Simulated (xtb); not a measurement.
CN, charge -1, singlet, at a GFN2-xTB geometry (a state made from the parent by changing its charge); GFN2-xTB in xtb.

The xtb input:
```
$ xtb mol.xyz --gfn 2 --chrg -1 --etemp 3000 --json

# file mol.xyz
2

C     -0.00000000    -0.00000000    -0.64624071
N      0.00000000     0.00000000     0.55392061
```

Task: Write the output that xtb gives for this input, abridged.

Result: 
```
   ID    Z sym.   atoms
    1    6 C      1
    2    7 N      2

           -------------------------------------------------
          |                Calculation Setup                |
           -------------------------------------------------

           -------------------------------------------------
          |                 G F N 2 - x T B                 |
           -------------------------------------------------

          ...................................................
          :                      SETUP                      :
          :.................................................:
          :  # basis functions                   8          :
          :  # atomic orbitals                   8          :
          :  # shells                            4          :
          :  # electrons                        10          :
          :  max. iterations                   250          :
          :  Hamiltonian                  GFN2-xTB          :
          :  restarted?                      false          :
          :  GBSA solvation                  false          :
          :  PC potential                    false          :
          :  electronic temp.         3000.0000000     K    :
          :  accuracy                    1.0000000          :
          :  -> integral cutoff          0.2500000E+02      :
          :  -> integral neglect         0.1000000E-07      :
          :  -> SCF convergence          0.1000000E-05 Eh   :
          :  -> wf. convergence          0.1000000E-03 e    :
          :  Broyden damping             0.4000000          :
          :  net charge                         -1          :
          :  unpaired electrons                  0          :
          ...................................................

 iter      E             dE          RMSdq      gap      omega  full diag
   1     -5.1662376 -0.516624E+01  0.117E+01    4.63       0.0  T
   2     -5.1599337  0.630381E-02  0.848E+00    4.48       1.0  T
   3     -5.1323503  0.275835E-01  0.542E+00    4.37       1.0  T
   4     -5.1827812 -0.504310E-01  0.877E-01    4.38       1.0  T
   5     -5.1828795 -0.982528E-04  0.327E-01    4.42       1.0  T
   6     -5.1829856 -0.106144E-03  0.337E-02    4.43       2.1  T
   7     -5.1829855  0.139377E-06  0.188E-02    4.43       3.8  T
   8     -5.1829861 -0.626028E-06  0.287E-03    4.43      24.6  T
   9     -5.1829861 -0.157520E-07  0.404E-04    4.43     175.2  T
[...]
         :: total energy              -5.113629609491 Eh    ::
[...]
         1        2.0000           -0.2770848              -7.5399
         2        2.0000           -0.1407382              -3.8297
         3        2.0000           -0.0846919              -2.3046
         4        2.0000           -0.0846919              -2.3046
         5        1.9995           -0.0070446              -0.1917 (HOMO)
         6        0.0003            0.1557375               4.2378 (LUMO)
         7        0.0003            0.1557375               4.2378
         8                          1.0361506              28.1951
      -------------------------------------------------------------
                  HL-Gap            0.1627821 Eh            4.4295 eV
             Fermi-level            0.0710559 Eh            1.9335 eV

     #   Z          covCN         q      C6AA      α(0)
     1   6 C        0.910    -0.382    49.512    11.776
     2   7 N        0.910    -0.618    37.174     8.818

 Mol. C6AA /au·bohr⁶  :        171.754262
 Mol. C8AA /au·bohr⁸  :       4400.833715
 Mol. α(0) /au        :         20.594007

Wiberg/Mayer (AO) data.
largest (>0.10) Wiberg bond orders for each atom

 ---------------------------------------------------------------------------
     #   Z sym  total        # sym  WBO       # sym  WBO       # sym  WBO
 ---------------------------------------------------------------------------
     1   6 C    2.845 --     2 N    2.845
     2   7 N    2.845 --     1 C    2.845
 ---------------------------------------------------------------------------

Topologies differ in total number of bonds
Writing topology from bond orders to xtbtopo.mol

molecular dipole:
                 x           y           z       tot (Debye)
 q only:        0.000       0.000      -0.179
   full:        0.000      -0.000      -0.107       0.271
molecular quadrupole (traceless):
                xx          xy          yy          xz          yz          zz
 q only:        0.624       0.000       0.624       0.000       0.000      -1.247
  q+dip:        0.855       0.000       0.855       0.000      -0.000      -1.710
   full:        1.611       0.000       1.611       0.000      -0.000      -3.222

           -------------------------------------------------
          | TOTAL ENERGY               -5.113629609491 Eh   |
          | GRADIENT NORM               0.000021309890 Eh/α |
          | HOMO-LUMO GAP               4.429525837905 eV   |
           -------------------------------------------------

normal termination of xtb
```
